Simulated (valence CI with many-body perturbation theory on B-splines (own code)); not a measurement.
# Og XLVI: what the settings do

Computed by configuration interaction combined with many-body perturbation theory (CI+MBPT): five valence electrons over a frozen Dirac-Fock core [Xe] 4f14, radial functions for each j: 6 s, 6 p, 5 d, 5 f, 1 g, with the one-electron correlation potential Σ1, the two-electron term Σ2, the three-electron term Σ3, Breit, model QED; selected CI, second order for the rest, scaled by the run's own slope (own B-spline code, finite nucleus).

No measured spectrum was set against this ion. As an estimate, large intervals hold to a few tenths of a per cent, small ones and those within an open d or f shell to about a per cent. Only levels of the ground parity were solved; by the run's estimate the other parity begins above the list, which can be wrong where configurations are misplaced. The start configuration was taken from a lighter ion of the sequence.

The reference run has the lowest level (5d3/2^4 5d5/2) J=5/2 and an ionisation energy of 1778.78 eV. Its largest variational space holds 10000 state functions.

Levels are named by their leading jj configuration (3d3/2^4 stands for four electrons in 3d with j = 3/2), which in mixed levels can hold well under half, so a name can repeat and another be missing. Letters in brackets count levels of one name in rising energy.

Changed runs:
A. highest l in the core sums 6 → 4; Davidson tolerance 2e-05 → 0.0003
B. core polarisation of operators on → off
C. logarithmic knot step 0.27 → 0.4
D. scale of Σ1 1 → -1 (bad on purpose)

Excitation energies of the reference run in cm⁻¹, and shifts in cm⁻¹:

```tsv
Level	Reference	A	B	C	D
(5d3/2^3 5d5/2^2) J=5/2 [a]	400613	+273	0	-1.5	-5709
(5d3/2^3 5d5/2^2) J=7/2 [a]	433049	+467	0	-3.4	-5703
(5d3/2^3 5d5/2^2) J=3/2 [a]	437871	+409	0	-2.1	-5695
(5d3/2^3 5d5/2^2) J=11/2	441498	+590	0	-3.2	-5715
(5d3/2^3 5d5/2^2) J=9/2	454665	+637	0	-4.9	-5643
(5d3/2^3 5d5/2^2) J=5/2 [b]	465137	+577	0	-4.7	-5730
(5d3/2^3 5d5/2^2) J=7/2 [b]	476461	+722	0	-4.8	-5731
(5d3/2^3 5d5/2^2) J=1/2	478135	+605	0	-4.8	-5784
(5d3/2^3 5d5/2^2) J=3/2 [b]	529770	+704	0	-3.6	-5765
(5d3/2^2 5d5/2^3) J=5/2 [a]	829642	+586	0	-3.7	-11344
(5d3/2^2 5d5/2^3) J=7/2 [a]	856693	+796	0	-5.6	-11410
(5d3/2^2 5d5/2^3) J=11/2	862088	+911	0	-5.6	-11419
Ionisation energy (eV)	1778.78	+0.17	0	-0.0093	-4.89
```

No effect on these energies: B.

Cost: 5 timed runs behind this took 1.8 to 2.1 min of wall time each (median 1.9 min), on one thread of Arm Neoverse N1. The hosts were shared, so the times are rough.
